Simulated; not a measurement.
`BC([SiH3])BCl` + `C=C([SiH3])[SiH2][SiH3]` → `BC(=C)[SiH2][SiH3]` + `[SiH3]C([SiH3])BCl`  (redistribution)

Program: an electronic-structure code. Geometries: PBE0-D4/def2-TZVP. ΔE: electronic, gas phase. CCSD(T)/CBS is the MP2 limit (def2-TZVPP, def2-QZVPP) plus CCSD(T) − MP2 in def2-TZVPP, frozen cores. Functionals use def2-TZVPP. B3LYP here is the variant with VWN-RPA as its local correlation; programs differ in this. Each species was taken in one conformer, which may not be the lowest.

| level | ΔE (kJ/mol) | difference from CCSD(T)/CBS |
| --- | --- | --- |
| PBE-D4 | 8.1 | 6.4 |
| r2SCAN-D4 | 5.5 | 3.8 |
| PBE0-D4 | 5.1 | 3.4 |
| B3LYP-D4 | -0.6 | -2.3 |
| ωB97X-V | 0.6 | -1.1 |
| ωB97M-V | 2.4 | 0.7 |
| B2PLYP | -1.1 | -2.8 |
| PBE | 7.6 | 5.9 |
| r2SCAN | 5.4 | 3.7 |
| PBE0 | 4.7 | 3.0 |
| B3LYP | -1.4 | -3.1 |
| HF/def2-TZVPP | -14.1 | -15.8 |
| MP2/def2-TZVPP | 0.9 | -0.8 |
| SCS-MP2/def2-TZVPP | -2.2 | -3.9 |
| CCSD/def2-TZVPP | -1.4 | -3.1 |
| CCSD(T)/def2-TZVPP | 0.5 | -1.2 |
| HF/def2-QZVPP | -13.8 | -15.5 |
| MP2/def2-QZVPP | 1.8 | 0.1 |
| SCS-MP2/def2-QZVPP | -1.5 | -3.2 |
| HF/CBS(def2) | -13.8 | -15.5 |
| MP2/CBS(def2) | 2.2 | 0.5 |
| CCSD/CBS(def2) | -0.1 | -1.8 |
| CCSD(T)/CBS | 1.7 | 0 |

Largest T1 diagnostic among the species: 0.013.

In def2-TZVPP, CCSD(T) changes the Hartree–Fock value by +14.5 kJ/mol (the triples alone add +1.9 kJ/mol) and MP2 changes it by +15.0 kJ/mol.

CCSD(T)/CBS has its own doubt, a few kJ/mol and more with outer-core shells, so smaller differences from it don't rank the levels.

Wall times of runs on species here (12 to 15 atoms): PBE-D4/def2-TZVPP single point (4 runs), 2 to 6.5 s each on 2 to 4 threads, plus one NVIDIA H100 GPU for one of the runs; CCSD(T)/def2-TZVPP single point (4 runs), 10 s to 17 min each on 2 to 4 threads, plus one NVIDIA H100 GPU for one of the runs. They ran on various AMD EPYC and Arm Neoverse processors. The hosts and some GPUs were shared, so the times are rough. The program was a development build.
